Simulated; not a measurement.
Molecule: CH₄NO (charge +1, singlet). SMILES: [NH3+]C=O
Geometry: optimised at B3LYP-D3(BJ)/def2-TZVP.

Wanted: vertical ionisation energy (to the doublet state of charge +2; each state is the SCF solution reached for its spin), in eV. Valence correlation only, unless marked. UHF or UKS for open shells. Spin-orbit coupling is left out. No relativistic terms. 

```
level                 program  vertical ionisation energy (eV)
--------------------  -------  -------------------------------
SVWN5/def2-TZVPD      unnamed                            18.20
PBE/def2-TZVPD        unnamed                            17.98
r2SCAN/def2-TZVPD     unnamed                            17.92
B3LYP/def2-TZVPD      unnamed                            18.08
PBE0/def2-TZVPD       unnamed                            17.98
BHLYP/def2-TZVPD      unnamed                       (withheld)
CAM-B3LYP/def2-TZVPD  unnamed                            18.10
wB97X-V/def2-TZVPD    unnamed                            18.03
B2PLYP/def2-TZVPD     unnamed                       (withheld)
SCS-MP2/aug-cc-pVDZ   unnamed                       (withheld)
CCSD/aug-cc-pVDZ      unnamed                            17.88
```

### Question
What belongs in the gaps?

### Answer

- BHLYP/def2-TZVPD, vertical ionisation energy (eV): 17.85
- B2PLYP/def2-TZVPD, vertical ionisation energy (eV): 18.12
- SCS-MP2/aug-cc-pVDZ, vertical ionisation energy (eV): 18.30
